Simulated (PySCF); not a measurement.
A search over the determinants of TeAt⁺

Unrestricted PBE0; Te def2-SVP with ECP28, At def2-SVP with ECP60; scalar-relativistic core potentials (PySCF 2.14). Outer shells of the fragments: Te+ 4d10 5s2 5p3; At 5d10 6s2 6p5.

Followed along the bond (rough minima from three points):

```json
{"2Ms+1": "3", "unpaired": "π ↑↑", "⟨S²⟩ at the start": "2.01", "R at minimum (Å)": "2.68", "Te (eV)": "0.00"}
{"2Ms+1": "1", "unpaired": "π ↑↓", "⟨S²⟩ at the start": "1.01", "R at minimum (Å)": "2.68", "Te (eV)": "0.26"}
{"2Ms+1": "1", "unpaired": "none", "⟨S²⟩ at the start": "0.00", "R at minimum (Å)": "2.67", "Te (eV)": "1.02"}
{"2Ms+1": "5", "unpaired": "σ ↑, π ↑↑↑", "⟨S²⟩ at the start": "6.00", "R at minimum (Å)": "none in the scan", "Te (eV)": "≤ 1.86"}
```

Solutions found at the starting distance of 2.845 Å, counted from the lowest of them; the search is not exhaustive and high or unbound solutions are not listed, so other states can lie among these:

```
2Ms+1    unpaired   term  E (eV)  ⟨S²⟩  ⟨Lz²⟩  μ (D)
    3        π ↑↑    ³Σ⁻    0.00  2.01   0.00  -2.81
    1        π ↑↓  mixed    0.27  1.01   2.01  -2.52
    1        none  mixed    1.04  0.00   2.00  -1.94
    3        π ↑↑  mixed    1.75  2.00   2.01   0.33
    5  σ ↑, π ↑↑↑     ⁵Π    2.24  6.00   1.00  -1.62
    3    σ ↑, π ↑  mixed    2.25  2.44   1.58  -2.11
```

A term symbol is given only where ⟨S²⟩ and ⟨Lz²⟩ are close to those of a pure state; real π, δ and φ orbitals otherwise mix terms. A positive dipole points towards At; it is taken about the centre of mass and depends on that origin.

These are scalar-relativistic numbers at best; spin–orbit coupling would shift them, the dissociation energy most. Counting both spins, an empty level lies below a filled one in some of these solutions, because spin and occupation are held.

Timing: the PySCF run behind this (2 atoms in its input) took 8 s of wall time on one thread of AMD EPYC 9R45 (Zen 5). The host was shared with other jobs.
